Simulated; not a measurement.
Values are calculated unless marked as measured or tabulated.
All-electron atom: the protactinium ion Pa2+ in [Xe] 4f14 5d10 5f2 6s1 6p6 6d1 7s1 (not the ground configuration).

Code: a radial shooting solver on a logarithmic mesh with Libxc functionals. Model: scalar-relativistic Kohn-Sham, PBE, spin-unpolarised, spherical densities, finite nucleus; Fermi nuclear charge, rms radius 5.6995 fm.

Energy parts (hartree):
| part | energy |
|---|---|
| total | -27188.2480 |
| kinetic | 31792.2346 |
| electron-nucleus | -68603.0219 |
| Hartree | 10084.3900 |
| exchange-correlation | -461.8507 |

Orbitals (lengths in bohr, moments of r in powers of bohr; r(max) is where P^2 peaks):
orbital  occ.  eigenvalue (hartree)    r(max)
1s          2             -4149.279  0.008291
2s          2             -773.2242   0.04913
2p          6             -645.3352   0.04184
3s          2             -194.9957    0.1390
3p          6             -159.3691    0.1414
3d         10             -127.8254    0.1156
4s          2             -49.82432    0.3097
4p          6             -38.17366    0.3304
4d         10             -26.23296    0.3337
4f         14             -13.51113    0.2908
5s          2             -11.49582    0.6464
5p          6              -7.91969    0.7179
5d         10              -4.09944    0.8146
6s          1              -2.31264     1.377
6p          6              -1.43143     1.632
5f          2              -0.72047     1.094
6d          1              -0.60037     2.239
7s          1              -0.59328     3.158
7p          0              -0.40529     3.980

The highest occupied level is 7s at -16.144 eV. The electron density at the nucleus is 6.297e+06 e/bohr^3 (large components only).

Run time: the run behind this needed 0.26 s (wall time) on one thread (processor not recorded).
